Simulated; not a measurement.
Computed with an electronic-structure code on PBE0-D4/def2-TZVP structures; ΔE is electronic, products minus reactants. CCSD(T)/CBS is the MP2 limit (def2-TZVPP, def2-QZVPP) plus CCSD(T) − MP2 in def2-TZVPP, frozen cores. This one scheme is used for every species. Functionals use def2-TZVPP. B3LYP here is the variant with VWN-RPA as its local correlation; programs differ in this. One conformer a species, not always the lowest.

`O[CH2][AlH][Cl]` + `C#CC` → `C#C[CH2][AlH][CH2]O` + HCl  (formal exchange of groups at the Al–Cl bond)

`O[CH2][AlH][Cl]`:

Cartesian coordinates in Å:
```
O 0.948 0.483 -1.315
C 0.852 -0.176 -0.061
Al -0.950 -0.261 0.711
Cl -2.350 0.908 -0.346
H 0.154 1.002 -1.465
H 1.534 0.293 0.668
H 1.235 -1.199 -0.182
H -1.424 -1.051 1.990
```

`C#CC`:

```xyz
7

C     1.387   -0.129   -0.974
C     0.408   -0.038   -0.287
C    -0.775    0.072    0.544
H     2.256   -0.210   -1.584
H    -1.488    0.779    0.113
H    -1.273   -0.895    0.642
H    -0.515    0.422    1.546
```

`C#C[CH2][AlH][CH2]O`:

```xyz
13

C     2.315   -1.474    0.469
C     1.344   -1.448   -0.239
C     0.170   -1.388   -1.071
Al   -1.082    0.102   -0.747
C    -0.973    1.540    0.593
O     0.156    1.447    1.445
H     3.170   -1.488    1.101
H    -0.419   -2.311   -0.980
H     0.448   -1.330   -2.132
H    -2.354    0.148   -1.705
H    -1.919    1.524    1.162
H    -0.994    2.497    0.042
H     0.138    2.181    2.063
```

HCl:

Cartesian coordinates in Å:
```
Cl 0.378 -0.216 -0.468
H -0.378 0.216 0.468
```

```csv
species,B3LYP energy (Eh)
`O[CH2][AlH][Cl]`,-818.52662
`C#CC`,-116.70675
`C#C[CH2][AlH][CH2]O`,-474.32908
HCl,-460.83627
```

Question: Work out ΔE.

Answer: ΔE = (-474.32908) + (-460.83627) − (-818.52662) − (-116.70675) = 0.06802 Eh = +178.6 kJ/mol. CCSD(T)/CBS gives +175.2 kJ/mol.

Largest T1 diagnostic among the species: 0.011.

In def2-TZVPP, CCSD(T) changes the Hartree–Fock value by −17.2 kJ/mol (the triples alone add −1.5 kJ/mol) and MP2 changes it by −14.6 kJ/mol. The D4 term adds −4.0 kJ/mol with B3LYP and −2.7 kJ/mol with PBE0; it sums over pairs of atoms, weighted by their polarisabilities, and B3LYP, whose exchange is more repulsive, gets the larger term.

Wall-clock times of runs on species here (2 to 13 atoms): CCSD(T)/def2-QZVPP single point, 0.95 s on 2 threads; PBE0-D4/def2-TZVPP single point (4 runs), 0.2 to 2.7 s each on 2 to 4 threads; PBE0-D4/def2-TZVP relaxation (4 runs), 0.65 to 46 s each on 2 to 4 threads; MP2/def2-QZVPP single point (2 runs), 12 to 15 s each on 2 to 4 threads; PBE0-D4/def2-TZVP vibrational analysis (3 runs), 1.5 to 94 s each on 2 to 4 threads; CCSD(T)/def2-TZVPP single point (4 runs), 0.25 s to 3.1 min each on 2 to 4 threads. They ran on various AMD EPYC, Arm Neoverse and Intel Xeon processors (where recorded). Some hosts were shared, so the times are rough. The program was a development build.
